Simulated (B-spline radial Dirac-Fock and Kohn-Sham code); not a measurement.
These are calculated numbers from a radial finite-basis atomic code; the model is Dirac-Fock (average of configuration) total-energy differences with a finite nucleus, the Breit interaction including its frequency dependence, and self-energy and vacuum-polarisation corrections. The model has no electron correlation.

Question: Identify the element and charge state from the binding energies below (tabulated ground configuration; the least bound level is included).

| level | binding energy (eV) |
| --- | --- |
| 1s | 157871.5 |
| 2p1/2 | 33947.0 |
| 2p3/2 | 27172.1 |
| 3p1/2 | 12072.7 |
| 3d3/2 | 9760.7 |
| 4s | 6112.8 |
| 4p | 5539.3 |

Answer: Lr⁷¹⁺: Z = 103 with 32 electrons, [Ar] 3d10 4s2 4p2. The hydrogen-like estimate √(E/Ry) = 107.7 for the K level lies 4.7 above Z (screening lowers it, relativity raises it); the outermost level, at 5539.3 eV, fixes the charge.

Question: An atom or ion in its tabulated ground configuration has these computed binding energies (the last is its least bound level). Which is it?

| level | binding energy (eV) |
| --- | --- |
| 1s | 29898.0 |
| 2p1/2 | 4839.2 |
| 3s | 1524.2 |
| 3p1/2 | 1398.3 |
| 3p3/2 | 1354.0 |
| 3d3/2 | 1136.5 |
| 3d5/2 | 1127.6 |

Answer: Sn²²⁺: Z = 50 with 28 electrons, [Ar] 3d10. The hydrogen-like estimate √(E/Ry) = 46.9 for the K level lies 3.1 below Z (screening lowers it, relativity raises it); the outermost level, at 1127.6 eV, fixes the charge.

Question: Identify the element and charge state from the binding energies below (tabulated ground configuration; the least bound level is included).

```
level  binding energy (eV)
   L2              33253.2
   L3              26150.0
   M2              10946.1
   M3               9208.4
   N1               5138.7
   N3               4363.3
 N4,5               3984.4
```

Answer: Rf⁵⁹⁺: Z = 104 with 45 electrons, [Kr] 4d9.

Question: Identify the element and charge state from the binding energies below (tabulated ground configuration; the least bound level is included).

| level | binding energy (eV) |
| --- | --- |
| L2 | 27802.3 |
| M2 | 7920.0 |
| M5 | 5628.1 |
| N4 | 2152.2 |
| N5 | 2082.9 |
| N7 | 1656.7 |
| O2,3 | 1265.6 |

Answer: Fm³⁵⁺: Z = 100 with 65 electrons, [Kr] 4d10 4f14 5s2 5p3.

Question: Identify the element and charge state from the binding energies below (tabulated ground configuration; the least bound level is included).

```tsv
level	binding energy (eV)
K	6826.0
L1	1052.7
L3	921.7
M1	314.5
M2,3	279.7
```

Answer: Mn¹⁰⁺: Z = 25 with 15 electrons, [Ne] 3s2 3p3. The hydrogen-like estimate √(E/Ry) = 22.4 for the K level lies 2.6 below Z; the outermost level, at 279.7 eV, fixes the charge.
